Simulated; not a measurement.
The numbers below are computed, except where a source is named.
Species: the neptunium ion Np+. Configuration: [Rn] 5f4 6d1 7s1.

Code: a radial shooting solver on a logarithmic mesh with Libxc functionals. Model: Dirac Kohn-Sham, PBE, spin-unpolarised, spherical densities, point nucleus; open shells fill j = l - 1/2 first.

Energy parts (eV):
total: -785844.68
kinetic: 970464.68
electron-nucleus: -2034984.87
Hartree: 291961.91
exchange-correlation: -13286.39

Orbitals (lengths in bohr, moments of r in powers of bohr; <r^-3> diverges for s and p1/2):
orbital,occ.,eigenvalue (eV),<r^-3>,small-component weight
1s1/2,2,-118944.5,-,1.31e-01
2s1/2,2,-22309.28,-,3.09e-02
2p1/2,2,-21512.78,-,3.10e-02
2p3/2,4,-17470.62,36750,2.61e-02
3s1/2,2,-5656.019,-,1.06e-02
3p1/2,2,-5295.430,-,1.06e-02
3p3/2,4,-4361.332,9158,9.13e-03
3d3/2,4,-3795.619,1631,9.02e-03
3d5/2,6,-3607.384,1247,8.66e-03
4s1/2,2,-1455.429,-,3.87e-03
4p1/2,2,-1292.710,-,3.77e-03
4p3/2,4,-1047.849,2430,3.21e-03
4d3/2,4,-790.3161,406.9,3.00e-03
4d5/2,6,-745.4673,302.7,2.86e-03
4f5/2,6,-406.8884,75.19,2.52e-03
4f7/2,8,-395.0919,70.27,2.47e-03
5s1/2,2,-329.9070,-,1.26e-03
5p1/2,2,-266.3357,-,1.16e-03
5p3/2,4,-207.6623,579.9,9.66e-04
5d3/2,4,-114.9138,80.58,7.71e-04
5d5/2,6,-106.1935,59.08,7.28e-04
5f5/2,4,-10.4332,6.487,3.25e-04
5f7/2,0,-9.4751,5.861,3.09e-04
6s1/2,2,-55.5023,-,3.06e-04
6p1/2,2,-37.0908,-,2.43e-04
6p3/2,4,-27.5447,89.86,1.84e-04
6d3/2,1,-8.1376,5.816,7.48e-05
6d5/2,0,-7.5307,4.026,6.70e-05
7s1/2,1,-9.3661,-,4.51e-05

The highest occupied level is 6d3/2 at -8.138 eV. The configuration is held as typed, so some empty levels lie below it. Summed over all electrons, <r^2> = 78.45 bohr^2, which gives a Langevin (diamagnetic) susceptibility term of -62.1 x 10^-6 cm^3/mol. For comparison, the ionisation energy in NIST's Atomic Spectra Database is 11.5 eV (semi-empirical). In exact Kohn-Sham theory the highest level is minus the ionisation energy, but local and semilocal functionals leave it too shallow, through self-interaction and a potential that decays too fast; potentials with the right tail come closer.

Beside tabulated values, note that spin-unpolarised runs miss the spin-polarisation part of the exchange energy of open shells.

The run behind this took 0.23 s of wall time on one thread of Arm Neoverse V2. The host was shared, so the time is rough.
